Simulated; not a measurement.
Input (CCSD(T)/cc-pwCVTZ):
A basis named .json is the Basis Set Exchange file of that set.

Input:
```yaml
crystal:
  periodic: [false, false, false]
  atoms:
    - {symbol: H, position_ang: [-0.00000000, -0.00000000, -2.22228430]}
    - {symbol: C, position_ang: [-0.00000000, -0.00000000, -1.14137802]}
    - {symbol: C, position_ang: [0.00000000, 0.00000000, 0.08705893]}
    - {symbol: C, position_ang: [0.00000000, 0.00000000, 1.42469980]}
basis:
  gaussian:
    orbitals: cc-pwCVTZ.json
total_charge: 1
magnetization: {spin_polarized: false}
correlation: {method: ccsd_t, electrons: outside_noble_gas}
```

End of the output:

```
integrals: 0.30 GiB planned
854 factors; integrals over basis functions are off by at most 1.3e-3 eV
mean field: 0.32 GiB planned
mean field evaluation 1: about -3090.8055 eV, gradient 3.4e1 eV
mean field evaluation 2: about -3090.8105 eV, gradient 3.4e1 eV
mean field evaluation 4: about -3093.5747 eV, gradient 3.4e0 eV
mean field evaluation 8: about -3093.6220 eV, gradient 1.3e-1 eV
mean field evaluation 16: about -3093.6124 eV, gradient 1.2e0 eV
mean field evaluation 32: about -3085.6038 eV, gradient 4.8e0 eV
mean field evaluation 64: about -3084.9674 eV, gradient 6.4e-2 eV
mean field evaluation 96: about -3084.8976 eV, gradient 3.5e0 eV
mean field evaluation 128: about -3084.9674 eV, gradient 3.3e-6 eV
mean field -3093.62210432 eV, -113.6885154013 hartree, gradient 1.8e-6 eV, S^2 0.000000; 5 other end points of the search recorded, 0 dependent functions left out; unrestricted orbitals would lower it
determinant -3093.62210432 eV, -113.6885154013 hartree, with singles and doubles -3105.14158100 eV, -114.1118483612 hartree
determinant -3084.96742426 eV, -113.3704617755 hartree, with singles and doubles -3096.34729807 eV, -113.7886644243 hartree
3 core orbitals not correlated
reference -3093.62210432 eV, -113.6885154013 hartree; 6, 6 occupied and 134, 134 virtual orbitals, 854 factors
second order -10.98245783 eV of doubles, -0.00000000 eV of singles
coupled cluster: 0.60 GiB planned
cycle   1  -11.28741069 eV  change   -8.4e-1 eV  update   2.5e-2
cycle   2  -11.34713191 eV  change   -6.0e-2 eV  update   5.6e-3
cycle   3  -11.33725930 eV  change    9.9e-3 eV  update   2.8e-3
cycle   4  -11.33868804 eV  change   -1.4e-3 eV  update   7.9e-4
cycle   5  -11.33933064 eV  change   -6.4e-4 eV  update   4.6e-4
cycle   6  -11.33941667 eV  change   -8.6e-5 eV  update   1.6e-4
cycle   7  -11.33937461 eV  change    4.2e-5 eV  update   7.5e-5
cycle   8  -11.33941401 eV  change   -3.9e-5 eV  update   2.9e-5
cycle   9  -11.33940440 eV  change    9.6e-6 eV  update   1.4e-5
cycle  10  -11.33940038 eV  change    4.0e-6 eV  update   6.5e-6
perturbative correction -0.83676224 eV, -0.0307504453 hartree
Total energy: -3105.79826694 eV, -114.1359811242 hartree
```

It need not be the lowest isomer of its formula.
